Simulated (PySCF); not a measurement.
Telling isomers of C5H7NO2Si apart by NMR

PySCF calculation with structure optimised with GFN2-xTB and σ from GIAO-PBE0/pcSseg-1; no solvent model, averaged over atoms made equivalent by symmetry, fast rotation or ring inversion, one computed conformer, relativity neglected.

References, each an isolated molecule treated in the same way: ¹H and ¹³C against TMS. Where no couplings were computed, multiplicities follow the n + 1 count of equivalent neighbours, and m marks all less simple cases (inequivalent or close neighbours, rings, F or P nearby). Acid and N–H amide carbonyl carbons lie up to 10 ppm further downfield in solution (hydrogen bonding). Shifts are as computed. Against solution values, carbons near 30 ppm lie about +3 ppm off and those near 130 ppm about +5 ppm. Of 1309 compounds with measured shifts, 239 miss one by over three times the rms of a fit or turn the order of signals round; such compounds aren't used in these exercises. OH and NH positions are gas-phase values without hydrogen bonding to other molecules.

(1) Tabulate the signals of `C=Cc1nocc1O[SiH3]`, `C[SiH2]/C=C(\C#N)OC=O`, `C/C=C(/C#N)O[SiH2]C=O`, `C=NC1=CCOC(=O)[SiH2]1`, `[H]/N=C(/CC#C[SiH3])C(=O)O`, `C=NC1=C[SiH2]OC(=O)C1` and their relative energies.

(2) What is the quickest way to tell C=Cc1nocc1O[SiH3] from C=NC1=CCOC(=O)[SiH2]1?

(3) What is the quickest way to tell C/C=C(/C#N)O[SiH2]C=O from [H]/N=C(/CC#C[SiH3])C(=O)O?

(4) What is the quickest way to tell C[SiH2]/C=C(\C#N)OC=O from C=NC1=CCOC(=O)[SiH2]1?

Answers

(1) 
```tsv
SMILES	carbon types	δC	δH	E rel. (kcal/mol)
C=Cc1nocc1O[SiH3]	2×C 2×CH 1×CH2	157.4, 147.5, 146.7, 128.3, 127.0	8.26 (s, 1H), 7.06 (m, 1H), 6.94 (m, 1H), 5.94 (m, 1H), 5.13 (s, 3H)	46.3
C[SiH2]/C=C(\C#N)OC=O	2×C 2×CH 1×CH3	159.9, 138.4, 135.5, 117.8, -8.6	8.01 (s, 1H), 6.74 (t, 1H), 4.55 (m, 2H), 0.53 (t, 3H)	29.6
C/C=C(/C#N)O[SiH2]C=O	2×C 2×CH 1×CH3	247.2, 137.7, 130.5, 120.3, 15.0	12.37 (t, 1H), 6.23 (q, 1H), 4.84 (d, 2H), 2.23 (d, 3H)	29.4
C=NC1=CCOC(=O)[SiH2]1	2×C 1×CH 2×CH2	186.2, 162.7, 148.1, 117.8, 66.8	7.37 (d, 1H), 7.00 (d, 1H), 5.64 (t, 1H), 5.01 (m, 2H), 4.46 (s, 2H)	37.7
[H]/N=C(/CC#C[SiH3])C(=O)O	4×C 1×CH2	169.1, 163.7, 112.6, 84.9, 31.0	12.30 (br s, 1H), 6.34 (br s, 1H), 4.20 (s, 3H), 3.80 (s, 2H)	43.0
C=NC1=C[SiH2]OC(=O)C1	2×C 1×CH 2×CH2	170.7, 168.8, 151.4, 94.1, 43.8	7.64 (d, 1H), 7.08 (d, 1H), 5.47 (m, 2H), 4.50 (t, 1H), 3.27 (s, 2H)	0.0
```

Energies are electronic energies at PBE0/pcSseg-1 on these geometries, without zero-point or thermal terms, each for the one conformer computed, which needn't be the lowest.

(2) Both give the same number of carbon signals, but DEPT or the intensities differ. The first has an aromatic CH next to the ring oxygen at 146.7 ppm, the second an allylic sp3 CH2 bonded to O at 66.8 ppm. Their most deshielded carbons lie at 157.4 and 186.2 ppm. In the proton spectra the most deshielded non-exchanging signals are 8.26 (s, 1H) and 7.37 (d, 1H).

(3) Both give the same number of carbon signals, but DEPT or the intensities differ. The first has a carbonyl carbon (CH) at 247.2 ppm, the second a propargylic sp3 CH2 at 31.0 ppm. Their most deshielded carbons lie at 247.2 and 169.1 ppm. In the proton spectra the most deshielded non-exchanging signals are 12.37 (t, 1H) and 4.20 (s, 3H).

(4) Both give the same number of carbon signals, but DEPT or the intensities differ. The first has a methyl carbon bonded to Si (CH3) at -8.6 ppm, the second a C=N carbon (CH2) at 148.1 ppm. Their most deshielded carbons lie at 159.9 and 186.2 ppm. In the proton spectra the most deshielded non-exchanging signals are 8.01 (s, 1H) and 7.37 (d, 1H).

Timing: 6 timed runs behind this (PBE0/pcSseg-1 NMR shielding; inputs of 16 atoms) needed 30 to 62 s of wall time each (median 50 s), on one thread of various Arm Neoverse processors. The hosts were shared, so the times are rough.
